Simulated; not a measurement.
Relaxation of C2H8BN (12 atoms, charge 0, multiplicity 1), to a largest force component of 0.015 eV/Å in at most 40 steps.

Computed with RKS revPBE-D4/6-31G* in the program.

```xyz
12
Properties=species:S:1:pos:R:3:forces:R:3
B -0.193 1.477 -0.090 -0.59 -0.26 -0.22
N 0.455 0.186 0.200 0.62 0.35 0.10
C -0.373 -0.579 1.151 2.71 0.34 1.35
C 0.699 -0.564 -1.047 -3.51 -1.04 1.27
H 0.307 2.533 0.122 0.54 0.40 0.16
H -1.325 1.555 -0.577 0.13 -0.32 0.11
H -1.325 -0.817 0.767 -1.97 -0.52 -0.50
H -0.410 0.003 2.109 -0.44 -0.20 -0.48
H 0.182 -1.515 1.453 -0.39 0.39 -0.44
H -0.354 -0.812 -1.491 1.31 0.01 -0.05
H 1.238 -0.004 -1.746 1.23 1.08 -1.35
H 1.179 -1.518 -0.818 0.36 -0.23 0.03
```

Q: Where does it end, and by what steps?

A: The run converged. After 13 steps the energy has fallen by 1.806 eV; H6 moved furthest, 1.72 Å.

```
step  energy less start (eV)  largest force component (eV/Å)  accepted
   0                  0.0000                           3.507       yes
   1                 -0.2591                           0.982       yes
   2                 -0.3499                           0.346       yes
   3                 -0.4889                           0.771       yes
   4                 -0.7002                           0.982       yes
   5                 -0.9449                           1.009       yes
   6                 -1.2142                           0.745       yes
   7                 -1.4363                           0.669       yes
   8                 -1.5992                           0.580       yes
   9                 -1.7167                           0.397       yes
  10                 -1.7853                           0.193       yes
  11                 -1.8048                           0.143       yes
  12                 -1.8062                           0.061       yes
  13                 -1.8064                           0.010       yes
```

```xyz
12
Properties=species:S:1:pos:R:3
B -0.116 1.592 0.021
N -0.009 0.194 0.005
C -0.583 -0.672 1.036
C 0.689 -0.551 -1.044
H 0.391 2.224 -0.875
H -0.713 2.119 0.930
H -1.315 -1.377 0.594
H -1.090 -0.059 1.794
H 0.206 -1.274 1.527
H 0.000 -1.253 -1.552
H 1.097 0.150 -1.786
H 1.520 -1.147 -0.616
```

Whether the end is a true minimum wasn't checked by a vibrational analysis.

Run time: 36 s on 1 thread of Arm Neoverse V2, with other jobs on the host, peak memory 0.15 GiB.
